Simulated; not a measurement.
The numbers below are computed, except where a source is named.
All-electron atom: the astatine ion At45+ in [Ar] 3d10 4s2 4p5 4d4 4f1 (not the ground configuration).

Level of theory: Dirac Kohn-Sham, PW91, spin-unpolarised, spherical densities, finite nucleus; open shells fill j = l - 1/2 first; Fermi nuclear charge, rms radius 5.5391 fm (a radial shooting solver on a logarithmic mesh with Libxc functionals).

Energy parts (hartree):
| part | energy |
|---|---|
| total | -21547.1363 |
| kinetic | 25650.0345 |
| electron-nucleus | -51500.0661 |
| Hartree | 4631.9494 |
| exchange-correlation | -329.0541 |

Orbitals (lengths in bohr, moments of r in powers of bohr):
orbital  occ.  eigenvalue (hartree)      <r>  small-component weight
1s1/2       2             -3596.030  0.01529                1.06e-01
2s1/2       2             -716.5470  0.06356                2.47e-02
2p1/2       2             -692.6127  0.05193                2.48e-02
2p3/2       4             -596.9595  0.06121                2.16e-02
3s1/2       2             -232.6098   0.1637                8.52e-03
3p1/2       2             -221.9033   0.1543                8.47e-03
3p3/2       4             -199.8125   0.1704                7.56e-03
3d3/2       4             -182.5761   0.1474                7.41e-03
3d5/2       6             -177.8973   0.1523                7.18e-03
4s1/2       2             -105.1534   0.3335                3.61e-03
4p1/2       2             -100.4255   0.3294                3.54e-03
4p3/2       3             -93.43966   0.3538                3.25e-03
4d3/2       4             -85.97532   0.3417                3.09e-03
4d5/2       0             -84.51380   0.3485                3.02e-03
4f5/2       1             -75.70646   0.3182                2.73e-03
4f7/2       0             -75.26965   0.3211                2.70e-03

The highest occupied level is 4f5/2 at -2060.1 eV. The configuration is held as typed, so some empty levels lie below it. The density falls to 0.001 e/bohr^3 at r = 0.94 bohr. Summed over all electrons, <r^2> = 2.122 bohr^2, which gives a Langevin (diamagnetic) susceptibility term of -1.68 x 10^-6 cm^3/mol.

Run on one thread of a shared host, so times are rough (Arm Neoverse V2): 0.1 s of CPU time, 0.1 s wall, 14 iterations on 2189 mesh points.
